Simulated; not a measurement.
Coupled-cluster diagnostics for AlH2(OiPr) (C3H9AlO).

Geometry of the singlet (r2SCAN-D4/def2-SVP):

```xyz
14

Al    1.640    1.717    0.074
H     1.933    3.236   -0.256
H     2.712    0.732    0.715
O     0.072    1.182   -0.313
C    -0.729    0.022   -0.259
C    -0.931   -0.418    1.186
C    -0.127   -1.084   -1.119
H    -1.716    0.294   -0.682
H     0.031   -0.723    1.633
H    -1.623   -1.273    1.251
H    -1.347    0.408    1.784
H     0.024   -0.728   -2.150
H     0.848   -1.400   -0.710
H    -0.786   -1.966   -1.152
```

Correlated methods freeze 9 core orbitals.

Q: Estimate the CCSD(T) correlation energy, the shares of MP2 and (T), T1 and the reference's ⟨S²⟩ for: charge 0, singlet, own geometry in def2-TZVP; and the rough time on 2 threads of AMD EPYC 7R13 on a shared host and a share (18 GiB) of an NVIDIA H100 80GB HBM3.

A: 
```tsv
state	basis	correlation (eV)	MP2 share (%)	(T) share (%)	T1	⟨S²⟩ (pure)	wall time
charge 0, singlet, own geometry	def2-TZVP	-24.734	90.6	3.5	0.012	0.00 (0.00)	1.8 s
```
Customary marks for T1 are 0.02 (closed shells), 0.045 (open shells) and about 0.05 (3d metals). T1 stays under 0.02 throughout.
